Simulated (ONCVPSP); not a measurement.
selenium (Se): ONCV pseudisation with PBE, scalar-relativistic reference atom.

Input for ONCVPSP 4.0.1:

```
# ATOM AND REFERENCE CONFIGURATION
# atsym  z   nc   nv     iexc    psfile
  Se 34.00    5    3        4      upf
#
#   n    l    f
    1    0    2.00
    2    0    2.00
    2    1    6.00
    3    0    2.00
    3    1    6.00
    3    2   10.00
    4    0    1.75
    4    1    4.25
#
# PSEUDOPOTENTIAL AND OPTIMIZATION
# lmax
    2
#
#   l,   rc,      ep,       ncon, nbas, qcut
    0    1.15    0.00    4    8    4.40
    1    1.85    0.00    4    8    5.30
    2    0.90    0.00    4    8   20.30
#
# LOCAL POTENTIAL
# lloc, lpopt,  rc(5),   dvloc0
    4    5    0.65    2.00
#
# VANDERBILT-KLEINMAN-BYLANDER PROJECTORs
# l, nproj, debl
    0    2    2.90
    1    2    0.80
    2    1    2.30
#
# MODEL CORE CHARGE
# icmod, fcfact, rcfact
    1    0.25    0.00
#
# LOG DERIVATIVE ANALYSIS
# epsh1, epsh2, depsh
   -3.00    5.00    0.02
#
# OUTPUT GRID
# rlmax, drl
    6.00    0.01
#
# TEST CONFIGURATIONS
# ncnf
    4
# nvcnf
#   n    l    f
    3
    3    2   10.00
    4    0    2.00
    4    1    4.00
#
    3
    3    2   10.00
    4    0    2.00
    4    1    3.00
#
    3
    3    2   10.00
    4    0    2.00
    4    1    2.00
#
    3
    3    2    9.00
    4    0    2.00
    4    1    4.00
#
```

Command:

```bash
oncvpsp.x < Se.dat > Se.out
```

The program printed (shortened: citation, most of the input echo, consistency checks and plot data are left out):

```
ONCVPSP  (Optimized Norm-Conservinng Vanderbilt PSeudopotential)
scalar-relativistic version 4.0.1

#   n    l    f        energy (Ha)
    1    0    2.00    -4.5957094E+02
    2    0    2.00    -5.9078546E+01
    2    1    6.00    -5.1964371E+01
    3    0    2.00    -7.8617567E+00
    3    1    6.00    -5.6371335E+00
    3    2   10.00    -1.9671950E+00
    4    0    1.75    -6.4309780E-01
    4    1    4.25    -2.4509707E-01

Reference configufation results
  iterations    24
  all-electron total energy (Ha)   -2.42986423D+03

Begin loop to  construct optimized pseudo wave functions
and semi-local pseudopoentials for all angular momenta

   Wellstate for l =  0  n =  6
     eigenvalue =   2.2569
     asymptotic potential =   2.7569
     half-point radius =  3.4476

Calculating optimized projector #   1

 for l=   0

    Fraction of norm inside rc  0.139231
    Optimizing pswf for qcut=   4.39 a_B^-1,  ecut=   9.65 Ha

optimize: ERROR ps0norm > uunorm, code will stop
```

The run stopped because the continuity conditions at rc already need more norm inside rc than the all-electron wave has, so norm conservation cannot be met.

The run took about 0.34 s on one core of a shared server CPU.
